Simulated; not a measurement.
`C[SiH]([SiH3])[S][AlH2]` + `CCCF` → `C[SiH](F)[SiH3]` + `CCC[S][AlH2]`  (formal exchange of groups at the Si–S bond)

Gas-phase electronic energies from the program, PBE0-D4/def2-TZVP geometries. CCSD(T)/CBS adds triple-zeta CCSD(T) − MP2 to the extrapolated MP2 energy (def2 sets, frozen cores). Functionals use def2-TZVPP. One conformer a species, not always the lowest. Close contacts that the SMILES don't draw, and that count in the energies: H···Al 1.96 Å in `C[SiH]([SiH3])[S][AlH2]`.

```
          level  ΔE (kJ/mol)
      r2SCAN-D4        -70.0
         B2PLYP        -88.1
            PBE        -67.7
CCSD/def2-TZVPP        -85.4
  HF/def2-QZVPP       -100.5
 MP2/def2-QZVPP        -86.9
  MP2/CBS(def2)        -86.8
 CCSD/CBS(def2)        -87.3
```

What does CCSD(T)/CBS give? (Best estimate.)

The program gave: -83.8 kJ/mol. The listed levels differ from it by 13.8, -4.3, 16.1, -1.6, -16.7, -3.1, -3.0, -3.5 kJ/mol.

Largest T1 diagnostic among the species: 0.012.

In def2-TZVPP, CCSD(T) changes the Hartree–Fock value by +16.2 kJ/mol (the triples alone add +3.5 kJ/mol) and MP2 changes it by +13.1 kJ/mol. The D4 term adds +6.6 kJ/mol with B3LYP and +3.7 kJ/mol with PBE0; it sums over pairs of atoms, weighted by their polarisabilities, and B3LYP, whose exchange is more repulsive, gets the larger term.

B3LYP here is the variant with VWN-RPA as its local correlation; programs differ in this.

CCSD(T)/CBS has its own doubt, a few kJ/mol and more with outer-core shells, so smaller differences from it don't rank the levels.

Wall times of runs on species here (11 to 14 atoms): PBE0-D4/def2-TZVPP single point (4 runs), 1.7 to 6.5 s each; MP2/def2-QZVPP single point (4 runs), 13 to 42 s each; PBE0-D4/def2-TZVP relaxation (4 runs), 10 to 53 s each; CCSD(T)/def2-TZVPP single point (4 runs), 36 s to 17 min each. They ran on 4 threads of various Arm Neoverse and Intel Xeon processors. The hosts were shared, so the times are rough. The program was a development build.
